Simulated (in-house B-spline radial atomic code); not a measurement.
Binding energies in Es

NIST's tabulated ground configuration is [Rn] 5f11 7s2; each binding energy is the energy of the ion with one electron taken from that subshell, relaxed, less that of the parent. Level of theory: Dirac-Hartree-Fock, average of configuration, Fermi nucleus of rms radius 5.85048 fm; calculated with a B-spline radial code for spherical atoms. Energies include first-order Breit, QED and recoil terms.

| subshell | X-ray name | binding energy (eV) | -ε (eV) | relaxation (eV) |
| --- | --- | --- | --- | --- |
| 1s | K | 138397 | 139468.4 | 115.4 |
| 2s | L1 | 26796.5 | 27005.5 | 70.5 |
| 2p1/2 | L2 | 25868.8 | 26085.8 | 76.9 |
| 2p3/2 | L3 | 20387.2 | 20531.1 | 69.2 |
| 3s | M1 | 6993 | 7065.1 | 42.1 |
| 3p1/2 | M2 | 6571 | 6644.6 | 43.9 |
| 3p3/2 | M3 | 5273.7 | 5328.4 | 39.6 |
| 3d3/2 | M4 | 4623.4 | 4678.1 | 43.6 |
| 3d5/2 | M5 | 4375.1 | 4425.0 | 42.3 |
| 4p1/2 | N2 | 1697.8 | 1727.4 | 22.3 |
| 4p3/2 | N3 | 1344.4 | 1367.6 | 20.0 |
| 4d3/2 | N4 | 1037.6 | 1059.9 | 20.5 |
| 4d5/2 | N5 | 974.4 | 995.3 | 19.9 |
| 5s | O1 | 443.3 | 456.0 | 10.8 |
| 5p1/2 | O2 | 361.8 | 373.9 | 10.4 |
| 5p3/2 | O3 | 272.9 | 282.5 | 9.0 |
| 5d3/2 | O4 | 151.8 | 160.0 | 8.0 |
| 5d5/2 | O5 | 138.4 | 146.0 | 7.6 |
| 6s | P1 | 66.12 | 69.57 | 3.10 |
| 6p1/2 | P2 | 39.91 | 42.92 | 2.77 |
| 6p3/2 | P3 | 25.6 | 27.63 | 1.97 |
| 5f | - | 7.32 | 11.77 | 4.61 |
| 7s | - | 5.26 | 5.48 | 0.20 |

Relaxation = -ε minus the binding energy without Breit, QED and recoil terms.

Emission lines follow as differences of binding energies, with λ = 12398.42 eV·Å / E:

```
 line          holes  energy (eV)  wavelength (Å)
 K-L3     1s → 2p3/2     118009.7         0.10506
 K-L2     1s → 2p1/2     112528.1         0.11018
 K-M3     1s → 3p3/2     133123.2        0.093135
L3-M5  2p3/2 → 3d5/2      16012.1         0.77432
L2-M4  2p1/2 → 3d3/2      21245.4         0.58358
L1-M3     2s → 3p3/2      21522.8         0.57606
L3-M1     2p3/2 → 3s      13394.2         0.92566
L2-N4  2p1/2 → 4d3/2      24831.2         0.49931
```

(1) What screening constant σ does Moseley's law, E = (3/4)·13.6057 eV·(Z - σ)², need for K-L3?

Moseley's non-relativistic formula needs a falling, then negative, screening constant for heavy elements, because relativity binds the 1s electron more strongly than the formula allows.

(2) What does it cost to remove both a 4d3/2 and a 5d5/2 electron?

(3) What does it cost to remove both a 2s and a 5f electron?

(4) What does it cost to remove both a 2p1/2 and a 5d5/2 electron?

Results:

(1) σ = -8.54.

(2) 1195.5 eV, which is 19.49 eV more than the two single binding energies together.

(3) 26819 eV, which is 15.33 eV more than the two single binding energies together.

(4) 26028 eV, which is 20.94 eV more than the two single binding energies together.

Cost: 40 timed runs behind this took 2.6 to 3.8 s of wall time each (median 3.3 s), on one thread (processor not recorded).
